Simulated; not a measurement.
```yaml
crystal:
  periodic: [false, false, false]
  atoms:
    - {symbol: O, position_ang: [-0.157282, -1.312470, 1.636533]}
    - {symbol: C, position_ang: [-0.048626, -0.545388, 0.715727]}
    - {symbol: Al, position_ang: [0.739775, 1.334414, 0.535324]}
    - {symbol: C, position_ang: [-0.598213, -1.006078, -0.653578]}
    - {symbol: Br, position_ang: [-0.240566, 0.506538, -1.852922]}
    - {symbol: H, position_ang: [-0.167704, 2.561233, 0.965600]}
    - {symbol: H, position_ang: [2.306820, 1.460678, 0.329400]}
    - {symbol: H, position_ang: [-1.674815, -1.172158, -0.643038]}
    - {symbol: H, position_ang: [-0.070990, -1.873070, -1.050046]}
basis:
  gaussian: {orbitals: aug-pcseg-2, fitting: {mean_field: cc-pVTZ-jkfit}}
hamiltonian: {xc: {name: TPSS}}
accuracy: high
output: {forces: true}
```

```sh
$ dft run in.yaml --threads 4 --pin off --events-out ev --progress --plain --max-ram 10444MiB
```

Shortened log:

```
Error: YAML parse error: error: line 15 column 19: hamiltonian.xc: no functional is named "TPSS"; the names, which are not case-sensitive, are SVWN5, SPW92, PBE, PBE0, PBEsol, revPBE, revPBE0, RPBE, rPW86-PBE, HSE06, wPBEh, LC-wPBE, HISS, HF, BLYP, B3LYP, B3LYP5, BHLYP, CAM-B3LYP, r2SCAN, r2SCANh, r2SCAN0, r2SCAN50, B97, wB97, wB97X, wB97X-V, B97M-V, wB97M-V, B2PLYP, B2GP-PLYP, PBE0-DH, PBE-QIDH
13 | basis:
14 |   gaussian: {orbitals: aug-pcseg-2, fitting: {mean_field: cc-pVTZ-jkfit}}
15 | hamiltonian: {xc: {name: TPSS}}
16 | accuracy: high
17 | output: {forces: true}
```

(1) What is wrong with this run?

Results:

(1) The method's name isn't one that the program takes here. The input was rejected before any iteration.

HSE06 is defined as in plane-wave codes.
